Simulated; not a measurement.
Reaction (ligand exchange at the Si–Se bond): `C[SiH](Cl)[SeH]` + `S[SiH2]Cl` → `C[SiH](Cl)S[SiH2]Cl` + H₂Se

Program: an electronic-structure code. Geometries: PBE0-D4/def2-TZVP. ΔE: electronic, gas phase. CBS: MP2 limit from def2 TZ/QZ plus the TZ coupled-cluster correction, frozen cores. DFT in def2-TZVPP. For Se outer-core shells are correlated without core-valence functions, which leaves a few kJ/mol of doubt a bond. Scalar relativity is left out up to krypton. Each species was taken in one conformer, which may not be the lowest.

Question: Is it downhill or uphill in electronic energy at CCSD(T)/CBS, and by how much? (Estimate.)

Answer: The calculation gave: Downhill: ΔE = -5.1 kJ/mol.

Question: What do these levels give: r2SCAN-D4, ωB97X-V, PBE, CCSD/def2-TZVPP, HF/def2-QZVPP, MP2/CBS(def2)? (Estimate.)

Answer: the program gave: r2SCAN-D4 -6.1, ωB97X-V -6.5, PBE 1.0, CCSD/def2-TZVPP -3.7, HF/def2-QZVPP 2.8, MP2/CBS(def2) -6.9 kJ/mol.

Largest T1 diagnostic among the species: 0.010.

In def2-TZVPP, CCSD(T) changes the Hartree–Fock value by −8.4 kJ/mol (the triples alone add −2.1 kJ/mol) and MP2 changes it by −10.2 kJ/mol. The D4 term adds −11.3 kJ/mol with B3LYP and −6.6 kJ/mol with PBE0; it sums over pairs of atoms, weighted by their polarisabilities, and B3LYP, whose exchange is more repulsive, gets the larger term.

B3LYP here is the variant with VWN-RPA as its local correlation; programs differ in this.

Wall times of runs on species here (3 to 12 atoms): PBE0-D4/def2-TZVPP single point (4 runs), 0.56 to 2.1 s each on 2 to 4 threads, plus one NVIDIA H100 GPU for one of the runs; PBE0-D4/def2-TZVP vibrational analysis (3 runs), 4.5 to 85 s each on 2 to 4 threads. They ran on AMD EPYC 7R13 or Intel Xeon Platinum 8581C (where recorded). Some hosts and some GPUs were shared, and the program was a development build.
